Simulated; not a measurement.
Results of a calculation; reference values are marked as such.
Question: These are the eigenvalues of the occupied orbitals of an atom or ion with whole-number occupations (hartree). Code: a radial shooting solver on a logarithmic mesh with Libxc functionals. Model: non-relativistic Kohn-Sham, r2SCAN, spin-polarised, spherical densities, point nucleus; meta-GGA in the generalised Kohn-Sham scheme.

| orbital | eigenvalue |
|---|---|
| 1s down | -4958.637 |
| 1s up | -4958.637 |
| 2s up | -886.4656 |
| 2s down | -886.4590 |
| 2p up | -861.4530 |
| 2p down | -861.4483 |
| 3s up | -234.5288 |
| 3s down | -234.5279 |
| 3p up | -221.9326 |
| 3p down | -221.9317 |
| 3d up | -198.4143 |
| 3d down | -198.4112 |
| 4s up | -64.00849 |
| 4s down | -64.00706 |
| 4p up | -57.87671 |
| 4p down | -57.87463 |
| 4d up | -46.38555 |
| 4d down | -46.38199 |
| 4f up | -30.29152 |
| 4f down | -30.28790 |
| 5s up | -14.74454 |
| 5s down | -14.73755 |
| 5p up | -12.13641 |
| 5p down | -12.12985 |
| 5d up | -7.44797 |
| 5d down | -7.44129 |
| 6s up | -2.16027 |
| 6s down | -2.08686 |
| 5f up | -1.66786 |
| 5f down | -1.65284 |
| 6p up | -1.39352 |
| 6p down | -1.30233 |
| 6d up | -0.28160 |
| 7s up | -0.18016 |
| 7s down | -0.14282 |

Which element is it, and in what charge state? The configuration may be excited. Open shells, if any, are filled with parallel spins first.

Answer: Z = 106, seaborgium, charge 0: Sg in [Rn] 5f14 6d4 7s2. The list shows which subshells hold electrons but not how many an open one holds; the 1s level, -4958.6 hartree, gives Z - s = 99.6 by -(Z - s)^2/2, which with screening narrows Z to a few neighbours, and the depths of the outer levels then fix element, charge and occupations together.

The run behind this took 0.37 s of wall time on one thread (processor not recorded).
